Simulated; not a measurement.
`[NH2][Al]([F])[SiH3]` + `F[Si]1(F)CS1` → `[F][Al]([F])[SiH3]` + `N[Si]1(F)CS1`  (redistribution)

Gas-phase electronic energies from the program, PBE0-D4/def2-TZVP geometries. CCSD(T)/CBS is the MP2 limit (def2-TZVPP, def2-QZVPP) plus CCSD(T) − MP2 in def2-TZVPP, frozen cores. DFT in def2-TZVPP. B3LYP here is the variant with VWN-RPA as its local correlation; programs differ in this. Each species was taken in one conformer, which may not be the lowest.

`[NH2][Al]([F])[SiH3]`:

```xyz
9

N    -0.090    1.930    0.608
Al   -0.051    0.192    0.875
F    -0.113   -0.331    2.443
Si    0.090   -1.429   -0.939
H    -0.058    2.364   -0.300
H    -0.146    2.630    1.331
H     1.333   -2.245   -0.837
H    -1.068   -2.365   -0.919
H     0.102   -0.746   -2.263
```

`F[Si]1(F)CS1`:

```xyz
7

F     1.071   -1.574   -1.015
Si   -0.112   -0.657   -0.523
F    -1.157   -0.647   -1.703
C     0.184    0.806    0.490
S    -0.701   -0.625    1.430
H    -0.449    1.684    0.412
H     1.164    1.013    0.909
```

`[F][Al]([F])[SiH3]`:

```xyz
7

F     1.923   -1.251   -1.306
Al    0.384   -1.061   -0.764
F    -0.704   -2.219   -1.185
Si   -0.286    0.837    0.599
H    -1.356    1.600   -0.098
H     0.865    1.740    0.857
H    -0.826    0.354    1.898
```

`N[Si]1(F)CS1`:

Cartesian coordinates in Å:
```
N 1.075 -1.247 -0.353
Si -0.289 -0.402 0.147
F -1.527 -1.351 -0.156
C -0.601 1.384 0.018
S -0.233 0.815 1.807
H 2.002 -1.015 -0.047
H 1.031 -2.026 -0.986
H 0.154 2.073 -0.348
H -1.612 1.769 -0.080
```

Task: Is it downhill or uphill in electronic energy at CCSD(T)/CBS, and by how much? (An estimate is asked.)

Result: The calculation gave: Downhill: ΔE = -0.28 eV.

Task: What do these levels give: B3LYP-D4, ωB97X-V, ωB97M-V, B2PLYP, PBE, r2SCAN, PBE0, MP2/def2-TZVPP, HF/def2-QZVPP, MP2/def2-QZVPP, HF/CBS(def2), CCSD/CBS(def2)? (Best estimate.)

Result: Computed: B3LYP-D4 -0.27, ωB97X-V -0.28, ωB97M-V -0.27, B2PLYP -0.27, PBE -0.25, r2SCAN -0.24, PBE0 -0.27, MP2/def2-TZVPP -0.29, HF/def2-QZVPP -0.27, MP2/def2-QZVPP -0.31, HF/CBS(def2) -0.27, CCSD/CBS(def2) -0.28 eV.

Largest T1 diagnostic among the species: 0.014.

Wall times of runs on species here (7 to 9 atoms): PBE0-D4/def2-TZVPP single point (4 runs), 2 to 3.3 s each on 2 to 4 threads; wB97X-V/def2-TZVPP single point (4 runs), 5.5 to 9.5 s each on 2 to 4 threads; B97M-V/def2-TZVPP single point (3 runs), 5.5 to 12 s each on 2 threads; MP2/def2-QZVPP single point (4 runs), 13 to 25 s each on 2 to 4 threads; PBE0-D4/def2-TZVP relaxation (4 runs), 16 to 41 s each on 2 to 4 threads; PBE0-D4/def2-TZVP vibrational analysis (3 runs), 73 s to 2.1 min each on 2 threads. They ran on various Arm Neoverse and Intel Xeon processors (where recorded). Some hosts were shared, and the program was a development build.
